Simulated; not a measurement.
Reactions of C2H5NSi (`N#CC[SiH3]`).

Program: an electronic-structure code. Geometries: PBE0-D4/def2-TZVP. ΔE: electronic, gas phase. CCSD(T)/CBS is the MP2 limit (def2-TZVPP, def2-QZVPP) plus CCSD(T) − MP2 in def2-TZVPP, frozen cores. This one scheme is used for every species. DFT in def2-TZVPP. For Ge, Se outer-core shells are correlated without core-valence functions, which leaves a few kJ/mol of doubt a bond. Scalar relativity is left out up to krypton. Each species was taken in one conformer, which may not be the lowest.

```csv
reaction,PBE-D4 (kcal/mol),B2PLYP (kcal/mol),HF/CBS(def2) (kcal/mol),CCSD(T)/CBS(def2) (kcal/mol)
`N#CC[SiH3]` + `CC(N)S` → `CC(S)N[SiH3]` + `CC#N`,-13.8,-14.8,-15.4,-14.6
`N#CC[SiH3]` + `[Cl][GeH3]` → `[SiH3][CH2][GeH2][Cl]` + `C#N`,-0.2,-0.8,1.8,-3.8
`N#CC[SiH3]` + CH₃OH → `COCC#N` + SiH₄,18.7,18.6,17.4,19.7
`N#CC[SiH3]` + `[SH][GeH3]` → `N#C[S][GeH3]` + `C[SiH3]`,2.2,3.7,7.9,4.6
`N#CC[SiH3]` + H–F → `N#CCF` + SiH₄,24.7,24.1,20.9,27.5
`N#CC[SiH3]` → `[SiH3]C1C=N1`,43.7,50.1,55.6,48.2
`N#CC[SiH3]` + `[SiH3]C[SeH]` → `[SiH3]C[Se][SiH3]` + `CC#N`,-16.0,-14.9,-14.6,-15.8
```

Largest T1 diagnostic: 0.014, for `C#N`.

Wall times of runs on species here (2 to 14 atoms): PBE-D4/def2-TZVPP single point (18 runs), 0.2 to 4 s each; PBE0-D4/def2-TZVP vibrational analysis (15 runs), 1.2 s to 5.5 min each. They ran on 2 to 4 threads of various AMD EPYC, Arm Neoverse and Intel Xeon processors (where recorded). Some hosts were shared, and the program was a development build.
